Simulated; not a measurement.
All-electron atom: Mg5+ in [He] 2s2 2p3.

Method: Dirac Kohn-Sham, BLYP, spin-unpolarised, spherical densities, point nucleus; open shells are shared between the two j in proportion to 2j + 1; computed with a radial shooting solver on a logarithmic mesh with Libxc functionals.

Energy parts (eV):
total: -5090.518
kinetic: 5102.022
electron-nucleus: -11332.561
Hartree: 1492.546
exchange-correlation: -352.524

Orbitals (lengths in bohr, moments of r in powers of bohr; <r^-3> diverges for s and p1/2; r(90%) holds 90 % of the orbital's charge):
| orbital | occ. | eigenvalue (eV) | r(90%) | <r> | <r^-3> | small-component weight |
|---|---|---|---|---|---|---|
| 1s1/2 | 2 | -1406.910 | 0.233 | 0.1304 | - | 1.80e-03 |
| 2s1/2 | 2 | -194.7711 | 0.977 | 0.6278 | - | 2.87e-04 |
| 2p1/2 | 1 | -164.7564 | 0.946 | 0.5741 | - | 2.71e-04 |
| 2p3/2 | 2 | -164.3563 | 0.948 | 0.5756 | 34.43 | 2.70e-04 |
| 3s1/2 | 0 | -64.3180 | 2.48 | 1.711 | - | 8.00e-05 |
| 3p1/2 | 0 | -56.5170 | 2.59 | 1.756 | - | 7.38e-05 |
| 3p3/2 | 0 | -56.4449 | 2.59 | 1.758 | 6.188 | 7.36e-05 |

The highest occupied level is 2p3/2 at -164.36 eV. For comparison, the ionisation energy in NIST's Atomic Spectra Database is 186.8 eV (semi-empirical). In exact Kohn-Sham theory the highest level is minus the ionisation energy, but local and semilocal functionals leave it too shallow, through self-interaction and a potential that decays too fast; potentials with the right tail come closer.

Beside tabulated values, note that spin-unpolarised runs miss the spin-polarisation part of the exchange energy of open shells.

The calculation behind this took 0.07 s on one thread (processor not recorded).
